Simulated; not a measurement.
Reactions of CH₄SSi (`[SiH3]C=S`).

Gas-phase electronic energies from the program, PBE0-D4/def2-TZVP geometries. CCSD(T)/CBS is the MP2 limit (def2-TZVPP, def2-QZVPP) plus CCSD(T) − MP2 in def2-TZVPP, frozen cores. This one scheme is used for every species, atoms too. Functionals use def2-TZVPP. No spin–orbit coupling; open shells (•) take unrestricted orbitals. Spin–orbit coupling would lower the free atoms: a little for C, S, Si. For Br, Ga outer-core shells are correlated without core-valence functions, so the limit isn't a true one: a few kJ/mol of doubt a bond, and 10 to 20 or more in all where bonds break to atoms. Scalar relativity is left out up to krypton. Each species was taken in one conformer, which may not be the lowest.

```
                                                              reaction  PBE0-D4 (kcal/mol)  r2SCAN-D4 (kcal/mol)
               `[SiH3]C=S` + `FC[SiH2]Br` → `S=C[SiH2]Br` + `FC[SiH3]`                 0.0                  -0.1
                   `[SiH3]C=S` + `COB(N)Br` → `NB(Br)O[SiH3]` + `CC=S`               -40.4                 -41.9
                           `[SiH3]C=S` + `OPS` → `OP([SiH3])S` + `C=S`                -4.7                  -3.8
                     `[SiH3]C=S` + `CN(C)CO` → `O[SiH2]C=S` + `CN(C)C`               -37.6                 -39.2
`[SiH3]C=S` + `[OH][Ga]([OH])[Cl]` → `[OH][Ga]([Cl])[O][SiH3]` + `C=S`               -22.1                 -23.3
                                                `[SiH3]C=S` → `C[Si]S`               -27.2                 -24.9
               `[SiH3]C=S` + `C=C(O)[SiH3]` → `C=C([SiH3])OC=S` + SiH₄                 1.0                  -0.4
                 `[SiH3]C=S` + `FCN[SiH3]` → `FCN[SiH2][SiH3]` + `C=S`                -2.5                  -1.4
                                    `[SiH3]C=S` → C• + 4 H• + S• + Si•               531.4                 534.6
                                     `[SiH3]C=S` + H₂O → `OC=S` + SiH₄                 0.8                  -0.9
```

Q: Give the CCSD(T)/CBS values in the same order. (An estimate is asked.)

A: the program gave: 0.1, -41.4, -2.8, -39.3, -24.1, -23.3, 3.5, -0.1, 535.4, 5.6 kcal/mol.

Largest T1 diagnostic: 0.018, for `OC=S`.

Wall times of runs on species here (3 to 14 atoms): PBE0-D4/def2-TZVPP single point (23 runs), 0.2 to 6.5 s each on 2 to 4 threads; CCSD(T)/def2-QZVPP single point (4 runs), 1.4 to 38 s each on 2 threads; PBE0-D4/def2-TZVP relaxation (23 runs), 0.8 to 89 s each on 2 to 4 threads, plus one NVIDIA H100 GPU for 2 of the runs; PBE0-D4/def2-TZVP vibrational analysis (19 runs), 0.8 s to 3.4 min each on 2 to 4 threads. They ran on various AMD EPYC, Arm Neoverse and Intel Xeon processors (where recorded). Some hosts and some GPUs were shared with other jobs. The program was a development build.
